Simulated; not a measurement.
Molecular dynamics of H₂₄CO₁₁

The input (input.yaml):

```yaml
crystal:
  lattice:
    - [6.912517, 0.0, 0.0]
    - [0.0, 6.912517, 0.0]
    - [0.0, 0.0, 6.912517]
  atoms:
    - { symbol: O, position: [0.71001433, 0.9061619, 0.12723389] }
    - { symbol: H, position: [0.58421607, 0.90699361, 0.19976423] }
    - { symbol: H, position: [0.68004257, 0.95786078, -0.00200641] }
    - { symbol: O, position: [0.72351836, 1.01636096, 0.68566158] }
    - { symbol: H, position: [0.74185918, 1.08217108, 0.55789117] }
    - { symbol: H, position: [0.82285023, 0.91281693, 0.69300634] }
    - { symbol: O, position: [0.22151637, 0.21694065, 0.90673481] }
    - { symbol: H, position: [0.21598595, 0.18641453, 0.76565293] }
    - { symbol: H, position: [0.08161407, 0.25470024, 0.92732517] }
    - { symbol: O, position: [-0.02574402, 0.68342933, 0.70728141] }
    - { symbol: H, position: [0.10609298, 0.6771636, 0.76169206] }
    - { symbol: H, position: [-0.00671686, 0.69849261, 0.56344641] }
    - { symbol: O, position: [0.75785114, 0.24931681, 0.3717532] }
    - { symbol: H, position: [0.62384039, 0.29499382, 0.33899021] }
    - { symbol: H, position: [0.79993375, 0.19713824, 0.24533931] }
    - { symbol: O, position: [0.40404183, 0.3473874, 0.24132402] }
    - { symbol: H, position: [0.4010314, 0.46793156, 0.16438316] }
    - { symbol: H, position: [0.36491554, 0.25070086, 0.14334933] }
    - { symbol: O, position: [0.40572823, 0.91715413, 0.36033842] }
    - { symbol: H, position: [0.44681576, 0.92841512, 0.4954878] }
    - { symbol: H, position: [0.26826203, 0.87521537, 0.36148044] }
    - { symbol: O, position: [0.35062497, 0.57967056, 0.90154292] }
    - { symbol: H, position: [0.31353045, 0.43956926, 0.8822784] }
    - { symbol: H, position: [0.4800433, 0.59482941, 0.84858235] }
    - { symbol: O, position: [0.85485279, 0.32968497, 0.89832681] }
    - { symbol: H, position: [0.80509463, 0.22508453, 0.81206743] }
    - { symbol: H, position: [0.87990702, 0.44451224, 0.8159432] }
    - { symbol: O, position: [0.13475666, 0.21258066, 0.52313292] }
    - { symbol: H, position: [0.22564575, 0.26665303, 0.4273206] }
    - { symbol: H, position: [0.00622472, 0.26180309, 0.48631264] }
    - { symbol: C, position: [1.002632, 0.61704367, 0.19184571] }
    - { symbol: O, position: [1.01757853, 0.76839883, 0.33333974] }
    - { symbol: H, position: [1.09405739, 0.49626463, 0.24029955] }
    - { symbol: H, position: [0.91842391, 0.86211972, 0.28815238] }
    - { symbol: H, position: [0.85191008, 0.56940156, 0.17735075] }
    - { symbol: H, position: [1.05502499, 0.66987751, 0.05099332] }
basis:
  ecutwfc: 420.0
kpoints:
  mp_grid: { grid: [1, 1, 1] }
hamiltonian:
  xc: pbesol
scf:
  occupations: { method: fermi_dirac, width: 0.02 }
  lower_state_search: "off"
md:
  timestep: 0.5
  n_steps: 300
  ensemble: nvt_langevin
  temperature: 700.0
  initial_velocities: maxwell_boltzmann
  seed: 939475
  friction: 0.02
```

Command:

```bash
$ dft run input.yaml --threads 1 --pin off --max-ram 3072MiB --backend cpu --events-out ev --progress --plain --runs-dir out
```

It starts from a partly relaxed structure (largest force component 0.43 eV/Å).

Output, in part (step lines):

```
md step     0: t =     0.00 fs  T =   680.6 K  F+E_penalty+E_count = -6796.81214862 eV  E_kin = 3.166870 eV  (9 SCF iters)
md step     1: t =     0.50 fs  T =   631.8 K  F+E_penalty+E_count = -6796.72915768 eV  E_kin = 2.940010 eV  (8 SCF iters)
md step     2: t =     1.00 fs  T =   578.7 K  F+E_penalty+E_count = -6796.52122808 eV  E_kin = 2.693069 eV  (8 SCF iters)
md step     3: t =     1.50 fs  T =   528.4 K  F+E_penalty+E_count = -6796.26683377 eV  E_kin = 2.458699 eV  (8 SCF iters)
md step     4: t =     2.00 fs  T =   476.1 K  F+E_penalty+E_count = -6796.06006303 eV  E_kin = 2.215518 eV  (8 SCF iters)
md step     5: t =     2.50 fs  T =   441.8 K  F+E_penalty+E_count = -6795.97238157 eV  E_kin = 2.055799 eV  (6 SCF iters)
md step     6: t =     3.00 fs  T =   458.5 K  F+E_penalty+E_count = -6795.99211916 eV  E_kin = 2.133759 eV  (6 SCF iters)
md step     7: t =     3.50 fs  T =   509.6 K  F+E_penalty+E_count = -6796.05465393 eV  E_kin = 2.371529 eV  (6 SCF iters)
[... lines left out ...]
```

The steps, from the saved trajectory:

```json
{"time (fs)": "0.0", "T (K)": "681", "potential energy less start (eV)": "0.000"}
{"time (fs)": "5.0", "T (K)": "563", "potential energy less start (eV)": "0.779"}
{"time (fs)": "10.0", "T (K)": "480", "potential energy less start (eV)": "1.132"}
{"time (fs)": "15.0", "T (K)": "406", "potential energy less start (eV)": "1.672"}
{"time (fs)": "20.0", "T (K)": "427", "potential energy less start (eV)": "1.806"}
{"time (fs)": "25.0", "T (K)": "401", "potential energy less start (eV)": "1.937"}
{"time (fs)": "30.0", "T (K)": "407", "potential energy less start (eV)": "2.246"}
{"time (fs)": "35.0", "T (K)": "463", "potential energy less start (eV)": "1.920"}
{"time (fs)": "40.0", "T (K)": "461", "potential energy less start (eV)": "1.992"}
{"time (fs)": "45.0", "T (K)": "558", "potential energy less start (eV)": "2.130"}
{"time (fs)": "50.0", "T (K)": "543", "potential energy less start (eV)": "2.165"}
{"time (fs)": "55.0", "T (K)": "592", "potential energy less start (eV)": "2.409"}
{"time (fs)": "60.0", "T (K)": "614", "potential energy less start (eV)": "2.562"}
{"time (fs)": "65.0", "T (K)": "538", "potential energy less start (eV)": "2.863"}
{"time (fs)": "70.0", "T (K)": "561", "potential energy less start (eV)": "3.027"}
{"time (fs)": "75.0", "T (K)": "675", "potential energy less start (eV)": "2.516"}
{"time (fs)": "80.0", "T (K)": "532", "potential energy less start (eV)": "2.866"}
{"time (fs)": "85.0", "T (K)": "521", "potential energy less start (eV)": "2.844"}
{"time (fs)": "90.0", "T (K)": "526", "potential energy less start (eV)": "2.655"}
{"time (fs)": "95.0", "T (K)": "499", "potential energy less start (eV)": "2.458"}
{"time (fs)": "100.0", "T (K)": "565", "potential energy less start (eV)": "2.486"}
{"time (fs)": "105.0", "T (K)": "577", "potential energy less start (eV)": "2.171"}
{"time (fs)": "110.0", "T (K)": "577", "potential energy less start (eV)": "2.539"}
{"time (fs)": "115.0", "T (K)": "559", "potential energy less start (eV)": "2.782"}
{"time (fs)": "120.0", "T (K)": "677", "potential energy less start (eV)": "2.577"}
{"time (fs)": "125.0", "T (K)": "682", "potential energy less start (eV)": "2.459"}
{"time (fs)": "130.0", "T (K)": "637", "potential energy less start (eV)": "2.526"}
{"time (fs)": "135.0", "T (K)": "710", "potential energy less start (eV)": "2.267"}
{"time (fs)": "140.0", "T (K)": "735", "potential energy less start (eV)": "2.145"}
{"time (fs)": "145.0", "T (K)": "750", "potential energy less start (eV)": "2.346"}
{"time (fs)": "150.0", "T (K)": "751", "potential energy less start (eV)": "2.228"}
```

The run went to its last step. The mean temperature of the second half is 13 % below the set value. A run of 0.15 ps of so small a system gives no equilibrium averages. Limits of this set-up: coarse k mesh.

Mean squared displacements from the first frame to the last, about the centre of mass: O 0.37 Å², H 0.83 Å², C 0.04 Å².

Last frame:

```xyz
36
Lattice="6.9125 0.0000 0.0000 0.0000 6.9125 0.0000 0.0000 0.0000 6.9125" Properties=species:S:1:pos:R:3
O 4.838 5.979 1.142
H 3.939 5.916 1.610
H 4.670 6.351 0.246
O 4.273 6.673 4.985
H 4.570 7.657 5.200
H 5.073 6.024 5.087
O 1.890 1.062 6.262
H 2.183 0.211 5.744
H 0.914 1.034 6.327
O -0.254 4.584 4.955
H 0.693 4.700 5.295
H -0.082 4.514 3.981
O 4.851 1.746 2.953
H 4.117 1.943 2.287
H 4.783 0.732 2.876
O 3.071 2.585 1.177
H 3.456 3.248 0.649
H 2.635 1.937 0.492
O 2.852 6.011 2.659
H 3.021 6.255 3.633
H 1.872 5.809 2.591
O 2.235 3.843 5.120
H 1.810 2.968 5.150
H 2.634 3.968 4.200
O 6.358 1.859 6.108
H 5.610 1.940 6.806
H 6.304 2.677 5.595
O 0.950 2.123 3.433
H 1.476 2.385 2.638
H -0.041 1.960 3.167
C 6.964 3.977 1.123
O 6.921 4.816 2.332
H 7.778 3.893 0.455
H 6.055 5.398 2.176
H 6.647 2.974 1.407
H 6.160 4.485 0.514
```

The run took 8.3 min on 1 thread of Arm Neoverse V2, on a shared host, peak memory 0.42 GiB.
